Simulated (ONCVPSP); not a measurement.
**Building the ONCV potential for Te (Z = 52) (PBE, scalar-relativistic).**

```
Element                 : Te (Z = 52)
Generator               : ONCVPSP 4.0.1
Type                    : optimised norm-conserving Vanderbilt (ONCV)
Functional              : PBE
Relativity              : scalar-relativistic
Frozen core             : [Kr]
Valence charge          : 16
Reference configuration : 4d10 5s1 5p5
Partial waves           : 5s: rc 1.45 bohr, ncon 3, nbas 6, qcut 5.5 1/bohr, 2 projectors, debl 0.4 Ha; 5p: rc 2.10 bohr, ncon 5, nbas 9, qcut 4 1/bohr, 2 projectors, debl 1 Ha; 4d: rc 1.20 bohr, ncon 3, nbas 7, qcut 10.4 1/bohr, 2 projectors, debl 3.2 Ha
Local potential         : polynomial inside 0.95 bohr (lpopt 5, dvloc0 3 Ha)
Core correction         : Teter function fitted to the true core (icmod 2), fcfact 0.7
```

All-electron outer shells of the reference configuration (PBE, scalar-relativistic, ld1.x):

| shell | level (eV) | outermost node (bohr) | outermost maximum (bohr) |
| --- | --- | --- | --- |
| 4s | -165.80 | 0.38 | 0.70 |
| 4p | -115.81 | 0.38 | 0.74 |
| 4d | -43.00 | 0.36 | 0.81 |
| 5s | -15.86 | 0.91 | 1.77 |
| 5p | -6.50 | 1.00 | 2.14 |

Does this generation succeed?

No. ONCVPSP 4.0.1 stopped with "ERROR pspot: first pseudo wave function has node, program will stop": the optimised pseudo-wave of the first projector has a node, so the radial equation cannot be inverted for a potential. It happened in the s channel.

Time and hardware: the ONCVPSP run behind this lasted 0.24 s of wall time on one thread (processor not recorded).
